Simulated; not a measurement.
C₄H₈Br₂MnN₂⁺, that is Mn(dadMe)Br2 with one electron fewer, relaxed as a quintet with UKS PBE-D4/def2-SVP, starting from the PBE-D4/def2-SVP geometry of the neutral sextet. Force threshold 0.03 eV/Å.

Start:

```csv
atom,x (Å),y (Å),z (Å)
Mn1,-1.115,-0.471,0.957
N2,0.335,-1.246,-0.396
C3,0.684,-2.643,-0.535
C4,1.092,-0.310,-0.903
C5,0.724,1.074,-0.652
N6,-0.179,1.311,0.261
C7,-0.653,2.655,0.508
H8,0.784,-3.079,0.481
H9,1.624,-2.799,-1.108
H10,-0.147,-3.184,-1.034
H11,1.991,-0.545,-1.508
H12,1.201,1.889,-1.232
H13,-0.165,3.413,-0.142
H14,-1.752,2.670,0.347
H15,-0.484,2.918,1.574
Br16,-0.564,-1.731,2.891
Br17,-3.376,0.077,0.491
```

```csv
step,energy (eV),largest force component (eV/Å),SCF passes
1,-178605.7970,0.765,100
2,-178606.1080,0.436,34
3,-178606.2094,0.112,31
4,-178606.2280,0.102,30
5,-178606.2361,0.103,28
6 (rejected),-178606.2144,0.512,27
7,-178606.2394,0.028,25
8,-178606.2424,0.031,28
9,-178606.2426,0.032,25
10 (rejected),-178606.2424,0.026,26
11,-178606.2428,0.012,19
```

Force components are those of the run's own axes.

End:

```xyz
17

Mn   -1.0453   -0.4399    0.8963
N     0.4691   -1.2196   -0.2829
C     0.7570   -2.6307   -0.4591
C     1.1294   -0.3031   -0.9223
C     0.7455    1.0924   -0.6849
N    -0.2616    1.3070    0.1052
C    -0.7116    2.6499    0.4204
H     1.0206   -3.0669    0.5262
H     1.5723   -2.7978   -1.1907
H    -0.1643   -3.1508   -0.7961
H     1.9510   -0.5508   -1.6220
H     1.3007    1.9199   -1.1675
H    -0.0912    3.4210   -0.0777
H    -1.7748    2.7497    0.1200
H    -0.6816    2.7949    1.5208
Br   -1.0240   -2.0853    2.4824
Br   -3.1913    0.3102    1.1318
```

By distances, no bond broke or formed. The bond that changes most is Mn1–Br16, from 2.37 to 2.29 Å (atoms count from 1).

The force fell under the threshold at step 7, but the optimiser went on and released 0.003 eV more. No frequencies were taken in this run, so the end may be a saddle point.

It took 79 s on 4 threads of Arm Neoverse V2 on a shared host.
